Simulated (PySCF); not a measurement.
PySCF was given this input:
```python
from pyscf import gto, scf
from pyscf.prop import polarizability

mol = gto.M(
    atom='''
C    -0.90247314   -0.34889761    1.89044519
Si   -0.48892183   -0.56522098    0.06021466
O    -1.78967066   -0.14733530   -0.80070846
O    -0.07183065   -2.06686058   -0.40164561
N     0.87544732    0.43722125   -0.34255973
C     1.43814126    1.48232179   -0.34402447
O     2.06715410    2.45183733   -0.39184317
H    -1.31394592    0.63626896    2.08102498
H    -1.63673973   -1.07963379    2.21389289
H    -0.02086145   -0.46328822    2.51410112
H    -1.90413264   -0.47381822   -1.69029107
H     0.73322330   -2.46866042   -0.08876151
''',
    basis='6-31g',
    verbose=4,
)

mf = scf.RHF(mol)
mf.kernel()
alpha = mf.Polarizability().polarizability()[2, 2]
print('alpha_zz =', alpha)
```

**Question.** What does this run give for the number of basis functions, polarisability along z, nuclear repulsion energy, total energy, Mulliken (on the basis functions themselves) charges in atom order?

**Answer.** 
The number of basis functions is 77 and the polarisability along z comes out as 37.5 bohr³. The nuclear repulsion energy is 369.1832 Eh and the total energy is -646.5321 Eh. The Mulliken (on the basis functions themselves) charges in atom order comes out as C1 -0.89, Si2 1.86, O3 -0.95, O4 -0.95, N5 -0.80, C6 0.67, O7 -0.47, H8 0.21, H9 0.21, H10 0.19, H11 0.46, H12 0.46.
